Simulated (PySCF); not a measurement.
# Computed structure and properties of [Y(OCH3)2]+

System: [Y(OCH3)2]+ (singlet); start: displaced along the imaginary mode (Cs). Method: PySCF 2.14.0, RKS PBE0, Y def2-SVP with ECP28, O def2-SVP, C def2-SVP, H def2-SVP; non-relativistic Hamiltonian with scalar-relativistic core potentials where named; density fitting; no spin-orbit coupling.

Input of the relaxation:

```python
mol = gto.M(atom='''
Y     -0.00000     0.00631    -0.64312
O      1.62555    -0.00429     0.41773
C      2.62451    -0.01382     1.40414
H      3.62054    -0.25000     0.93487
H      2.68267     0.99595     1.89902
H      2.38987    -0.79146     2.18402
O     -1.62555    -0.00429     0.41773
C     -2.62451    -0.01382     1.40414
H     -3.62054    -0.25000     0.93487
H     -2.38987    -0.79146     2.18402
H     -2.68267     0.99595     1.89902''',
    basis={'Y': 'def2-SVP', 'O': 'def2-SVP', 'C': 'def2-SVP', 'H': 'def2-SVP'},
    ecp={'Y': 'def2-SVP'},
    charge=1, spin=0)
mf = dft.RKS(mol, xc='PBE0')
mf.grids.atom_grid = (50, 194)
mf = mf.density_fit()  # fitting sets: Y def2-universal-JKFIT, O def2-universal-JKFIT, C def2-universal-JKFIT, H def2-universal-JKFIT
mf.conv_tol = 1e-08; mf.max_cycle = 55
mf.kernel(dm0)  # dm0: converged density of the start geometry
# quasi-Newton relaxation in Cartesian coordinates to a largest gradient under 0.00045 Eh/bohr, steps kept in the point group
```

Run from Python with OMP_NUM_THREADS=2; the lines above give its settings. Where DIIS fails, smearing, a level shift and second-order steps follow.
It took 14 s on 2 threads of Arm Neoverse V2 (shared host), from the converged density of the start.

Course of the relaxation:

```tsv
step	energy above end (eV)	largest force component within the symmetry (eV/Å)
0	0.0623	0.731
1	0.0008	0.047
2	0.0000	0.028
3	0.0000	0.005
```

Relaxed geometry (Cs):

```xyz
11

Y     0.0000    0.0110   -0.6434
O     1.6257   -0.0024    0.4175
C     2.6243   -0.0143    1.4043
H     3.6005   -0.2499    0.9527
H     2.6924    0.9707    1.8922
H     2.3996   -0.7701    2.1733
O    -1.6257   -0.0024    0.4175
C    -2.6243   -0.0143    1.4043
H    -3.6005   -0.2499    0.9527
H    -2.3996   -0.7701    2.1733
H    -2.6924    0.9707    1.8922
```

| contact | Å |
| --- | --- |
| Y1–O2 (OCH3) | 1.941 |
| Y1–O7 (OCH3) | 1.941 |

On the finer grid (75, 302):

```
HOMO                                                         : -12.10 eV
LUMO                                                         : -6.71 eV
Dipole about the centre of mass                              : 3.96 D
Set of Mulliken populations of Y1 outside the core potential : s 2.12, p 6.16, d 1.26, f 0.13
D3(BJ) dispersion energy (not in the energies)               : -0.177 eV
```

| atom | Mulliken (e) | Löwdin (e) | spin (e) |
| --- | --- | --- | --- |
| Y1 | 1.32 | 0.87 | 0.00 |
| O2 | -0.49 | -0.14 | 0.00 |
| C3 | 0.11 | 0.08 | 0.00 |
| H4 | 0.07 | 0.04 | 0.00 |
| H5 | 0.07 | 0.04 | 0.00 |
| H6 | 0.07 | 0.04 | 0.00 |
| O7 | -0.49 | -0.14 | 0.00 |
| C8 | 0.11 | 0.08 | 0.00 |
| H9 | 0.07 | 0.04 | 0.00 |
| H10 | 0.07 | 0.04 | 0.00 |
| H11 | 0.07 | 0.04 | 0.00 |

On the grid (50, 194), as all that follows. Harmonic modes: 2 unstable but soft, so probably a saddle point, though modes this soft are near the noise (counted below −25 cm⁻¹); lowest -38 cm⁻¹ (negative: unstable), highest 3154 cm⁻¹, zero-point energy 2.267 eV.

Taking off one OCH3 (charge -1, singlet; the rest: singlet) in vacuum, both parts rigid, costs 16.49 eV; the small basis without counterpoise inflates it. Most of it is the attraction of opposite charges; other ways to part are cheaper, and one spin state was tried for the rest.

Rigid scan of OCH3 along the line from its metal:

(distance to O2 (Å), energy (eV)): (1.64, 1.974), (1.74, 0.750), (1.84, 0.160), (1.94, 0.000), (2.04, 0.122), (2.14, 0.422), (2.34, 1.292), (2.64, 2.741), (3.04, 4.371), (3.54, 5.611)

One start shape was tried, so this needn't be the lowest isomer.
